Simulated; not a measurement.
A made-up structure of C2H5OSi (charge +1), singlet:

O1  (-0.720, 1.060, -1.386)
C2  (0.489, 1.004, -0.572)
C3  (0.699, -0.070, 0.504)
Si4  (-0.591, -1.492, 0.937)
H5  (-0.711, 1.877, -2.097)
H6  (1.342, 1.852, -0.778)
H7  (1.745, -0.019, 1.119)
H8  (-2.033, -1.638, 0.154)
H9  (-0.221, -2.575, 2.121)
(Å)

It is relaxed with PBE-D4/def2-SVP and then PBE0-D4/def2-TZVP. Atoms count as bonded within 1.22 times the sum of their covalent radii (H–H: 0.88 Å). The end point is not checked to be a true minimum.

Q: Does its bonding change? (Judge from chemistry; the calculation decides.)

A: By the calculation: No: no bond forms or breaks.

Where it ends: The first stage lowers the energy by 2.14 eV in 7 steps. It ends as C₂H₅OSi ([OH][CH][CH][SiH2]), total charge +1:
```csv
atom,x (Å),y (Å),z (Å)
O1,-0.6430,0.9468,-1.2376
C2,0.4365,0.8959,-0.5108
C3,0.6243,-0.0630,0.4498
Si4,-0.5275,-1.3319,0.8362
H5,-0.6348,1.6760,-1.8727
H6,1.1981,1.6534,-0.6950
H7,1.5586,-0.0165,0.9991
H8,-1.8151,-1.4620,0.1370
H9,-0.1970,-2.2987,1.8940
```

Labels in which every atom is bracketed show which atoms are joined, not bond orders.

For scale, one of the runs: PBE0-D4/def2-TZVP relaxation, 160 basis functions, launched by `dft run in.yaml --threads 2 --pin off --events-out ev --progress --plain --max-ram 4352MiB`. The run took about 29 s on 2 CPU threads of an Arm Neoverse V1 (shared host).
